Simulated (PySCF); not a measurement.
PySCF was given this input:
```python
from pyscf import gto, scf, dft

mol = gto.Mole()
mol.atom = '''
    Sb    0.000000    0.000000    0.000000
'''
mol.basis = 'sto-3g'
mol.charge = 0
mol.spin = 3
mol.verbose = 4
mol.build()

mf = dft.UKS(mol)
mf.xc = 'blyp'
mf.kernel()
```

Task: What does this run give for the dipole moment, total energy, HOMO energy, <S^2>, number of basis functions?

Result: 
| Quantity | Result |
|---|---|
| dipole moment | 0.00 D |
| total energy | -6253.217336 Ha |
| HOMO energy | -2.09 eV |
| <S^2> | 3.750 |
| number of basis functions | 27 |

These values belong to the state on which the SCF converged, which isn't shown to be the lowest.
